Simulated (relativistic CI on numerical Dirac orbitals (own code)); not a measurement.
# Cm68+: sensitivity of the levels to the model

Base calculation: Dirac-Coulomb-Breit CI, KLI orbitals optimised for each configuration, a model potential for QED, unscaled Slater integrals.

Configuration list (outside the closed core [Ne]): 3s2.3p6.3d10, 3s2.3p6.3d9.4s, 3s2.3p6.3d9.4p, 3s2.3p6.3d9.4d, 3s2.3p5.3d10.4s, 3s2.3p6.3d9.4f, 3s2.3p5.3d10.4p, 3s2.3p6.3d8.4s2, 3s2.3p6.3d8.4s.4p, 3s2.3p5.3d10.4d, 3s2.3p6.3d9.5s, 3s2.3p6.3d8.4s.4d, 3s2.3p6.3d8.4p2, 3s2.3p5.3d10.4f, 3s.3p6.3d10.4s, 3s2.3p5.3d9.4s2. Levels of other configurations are missing.

Variants: (1) P86 correlation estimate; (2) Breit term removed; (3) one mean potential for all configurations. Shifts of the energy above 3s2.3p6.3d10 1S_0, in eV, for the lowest level and the first level of each name with at least 55 % of one term (blank where a level changes its place among those of its configuration and J or its character, or is not in the variant):

| Level | Base | Δ(1) | Δ(2) | Δ(3) |
| --- | --- | --- | --- | --- |
| 3s2.3p6.3d10 1S_0 | 0.00 | 0.00 | 0.00 | 0.00 |
| 3s2.3p6.3d9.4s 3D_3 | 2954.15 | +1.69 | +2.55 | -1.65 |
| 3s2.3p6.3d9.4s 1D_2 | 2957.07 | +1.69 | +2.36 | -1.65 |
| 3s2.3p6.3d9.4s 3D_1 | 3185.43 | +1.69 | +6.16 | -1.56 |
| 3s2.3p6.3d9.4s 3D_2 | 3187.07 | +1.69 | +6.43 | -1.56 |
| 3s2.3p6.3d9.4p 3F°_2 | 3341.55 | +1.77 | +3.01 | -1.62 |
| 3s2.3p6.3d9.4p 3F°_4 | 3523.55 | +1.77 | +3.27 | -1.67 |
| 3s2.3p6.3d9.4p 1P°_1 | 3527.66 | +1.77 | +2.80 | -1.66 |
| 3s2.3p6.3d9.4p 3D°_3 | 3531.16 | +1.77 | +2.86 | -1.66 |
| 3s2.3p5.3d10.4s 3P°_2 | 3737.10 | +2.03 | +8.35 | -2.07 |
| 3s2.3p5.3d10.4s 1P°_1 | 3741.47 | +2.01 | +8.17 | -2.02 |
| 3s2.3p6.3d9.4p 3P°_0 | 3750.68 | +1.77 | +6.31 | -1.53 |
| 3s2.3p6.3d9.4d 1P_1 | 3824.29 | +1.89 | +5.74 | -1.81 |
| 3s2.3p6.3d9.4d 3G_5 | 3826.68 | +1.88 | +6.15 | -1.80 |
| 3s2.3p6.3d9.4d 3D_3 | 3832.90 | +1.88 | +5.41 | -1.79 |
| 3s2.3p6.3d9.4d 3F_4 | 3835.59 | +1.88 | +5.50 | -1.78 |
| 3s2.3p6.3d9.4d 3P_0 | 3871.01 | +1.88 | +4.69 | -1.46 |
| 3s2.3p6.3d9.4d 3G_3 | 3975.32 | +1.88 | +8.37 | -1.69 |
| 3s2.3p6.3d9.4d 3F_2 | 3984.52 | +1.89 | +7.74 | -1.67 |
| 3s2.3p6.3d9.4d 1S_0 | 4030.15 | +1.89 | +6.69 | -0.95 |
| 3s2.3p6.3d9.4f 3P°_0 | 4044.42 | +1.20 | +4.70 | -2.09 |
| 3s2.3p6.3d9.4f 3P°_1 | 4049.83 | +1.20 | +5.55 | -2.08 |

At this charge energies of transitions that change n are usually good to better than 1 %, and those within a shell (Δn = 0) to a few per cent.

Ionisation energy from the two ground configurations alone: base 8269.17 eV; P86 correlation estimate 8271.54 eV; Breit term removed 8277.78 eV. The NIST ASD value (theoretical) is 8270 eV.

LS names give the leading component of a level, which can be under half, so a name can repeat, a term be missing and a line seem to break the LS rules.

Time and hardware: 4 timed runs behind this took 0.88 to 1.9 s of wall time each, on one thread (processor not recorded).
